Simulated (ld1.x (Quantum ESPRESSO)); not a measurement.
## Scattering properties, PAW potential for gold

gold, PAW, made with ld1.x (Quantum ESPRESSO) 7.5 (revPBE, scalar-relativistic). Core [Kr] 4d10 4f14, reference 5s2 5p6 5d10 6s1 6p0. Waves: 5s (bound): rcut 1.20, rcutus 1.35 bohr; 6s (bound): rcut 1.20, rcutus 1.35 bohr; 5p (bound): rcut 1.65, rcutus 1.75 bohr; 6p (bound, empty): rcut 1.65, rcutus 1.75 bohr; 5d (bound): rcut 2.15, rcutus 2.50 bohr; 5d channel at 1.6 Ry: rcut 2.15, rcutus 2.50 bohr. Local part: all-electron potential smoothed inside 2.35 bohr (lloc = -1). Core correction: Bessel-smoothed model core, default radius (core density twice the valence density). Augmentation charge: BESSEL, radius 1.10 bohr.

The phase is arctan(r·u′/u) with u = r·R(r), unwrapped; energies in Ry, scanned from -10 to 5 Ry. A pole is an energy at which the radial function vanishes at the test radius. The pseudo phase is shifted by a multiple of π to meet the all-electron one at the reference energy, and phase errors are pseudo minus all-electron; the curves can meet again beyond the range given. Levels narrower than the energy grid can be missing from the lists of poles. n/a: not evaluated, since a narrow level or a reset projector energy made the automatic matching unsafe.

```
channel  radius (bohr)  reference energy (Ry)  poles, all-electron  poles, pseudo  unbroken range about the reference energy with phases within 0.05 rad  phase error 1 Ry above the reference energy (rad)
      s           2.72                  -0.42                 1.24           1.24                                                                    n/a                                                n/a
      p           2.72                  -0.05          -4.36, 2.83    -4.36, 2.83                                                        the whole range                                             -0.000
      d           2.72                  -0.50                -0.22          -0.22                                                        the whole range                                             +0.002
```

Phases in the d channel:

```csv
E (Ry),all-electron,pseudo
-10.00,1.455,1.456
-9.76,1.454,1.454
-9.52,1.452,1.453
-9.28,1.451,1.452
-9.04,1.449,1.450
-8.80,1.447,1.448
-8.56,1.446,1.447
-8.32,1.444,1.445
-8.08,1.442,1.443
-7.84,1.440,1.441
-7.60,1.438,1.439
-7.36,1.436,1.437
-7.12,1.434,1.435
-6.88,1.431,1.433
-6.64,1.429,1.430
-6.40,1.426,1.427
-6.16,1.423,1.425
-5.92,1.420,1.422
-5.68,1.417,1.419
-5.44,1.414,1.415
-5.20,1.410,1.412
-4.96,1.406,1.408
-4.72,1.402,1.404
-4.48,1.398,1.399
-4.24,1.393,1.395
-4.00,1.387,1.389
-3.76,1.381,1.383
-3.52,1.375,1.377
-3.28,1.367,1.369
-3.04,1.359,1.361
-2.80,1.349,1.351
-2.56,1.338,1.340
-2.32,1.324,1.327
-2.08,1.307,1.310
-1.84,1.286,1.288
-1.60,1.256,1.258
-1.36,1.210,1.213
-1.12,1.128,1.132
-0.88,0.918,0.923
-0.64,-0.179,-0.175
-0.40,-1.379,-1.379
-0.16,-1.610,-1.609
0.08,-1.706,-1.704
0.32,-1.768,-1.767
0.56,-1.821,-1.820
0.80,-1.875,-1.874
1.04,-1.937,-1.937
1.28,-2.017,-2.017
1.52,-2.129,-2.129
1.76,-2.303,-2.303
2.00,-2.592,-2.588
2.24,-3.058,-3.042
2.48,-3.593,-3.565
2.72,-3.979,-3.949
2.96,-4.208,-4.180
3.20,-4.347,-4.321
3.44,-4.438,-4.413
3.68,-4.502,-4.477
3.92,-4.550,-4.525
4.16,-4.587,-4.562
4.40,-4.617,-4.591
4.64,-4.642,-4.615
4.88,-4.664,-4.635
```

Timing: the run behind this took 2.2 s of wall time on one thread (processor not recorded).
